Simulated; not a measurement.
Exchange energies: the exact (Fock) value of the Kohn-Sham orbitals and density-functional approximations, in hartree. Species: B4+ 1s1; V8+ [Ne] 3s2 3p3; Tc+ [Kr] 4d5 5s1; Ba46+ [Ne]; Po+ [Hg] 6p3. All-electron calculation, non-relativistic Kohn-Sham, exchange-only PBE, spin-polarised, spherical densities, point nucleus. Program: a radial shooting solver on a logarithmic mesh with Libxc functionals. Every spin shell is full or empty, so the densities are truly spherical. Functionals are evaluated on that one density, not self-consistently.

| functional | B4+ | V8+ | Tc+ | Ba46+ | Po+ |
|---|---|---|---|---|---|
| exact | -1.55604 | -39.5743 | -124.162 | -92.6840 | -372.920 |
| LDA | -1.3353 | -36.608 | -117.76 | -85.162 | -358.95 |
| PBEsol | -1.4585 | -38.263 | -121.21 | -89.172 | -366.25 |
| OPTX | -1.5476 | -39.660 | -125.50 | -92.695 | -380.09 |
| WC | -1.4943 | -38.989 | -123.04 | -90.864 | -370.55 |
| AM05 | -1.3852 | -36.967 | -118.24 | -86.183 | -359.65 |
| TPSS | -1.5568 | -39.631 | -123.91 | -92.496 | -371.19 |
| revTPSS | -1.5566 | -39.345 | -123.09 | -91.808 | -369.48 |
| Tao-Mo | -1.5570 | -39.463 | -123.24 | -92.005 | -369.73 |
| TASK | -1.5567 | -38.406 | -121.30 | -90.733 | -366.22 |

Time and hardware: 5 timed runs behind this needed 0.05 to 0.25 s of wall time each (median 0.1 s), on one thread (processor not recorded).
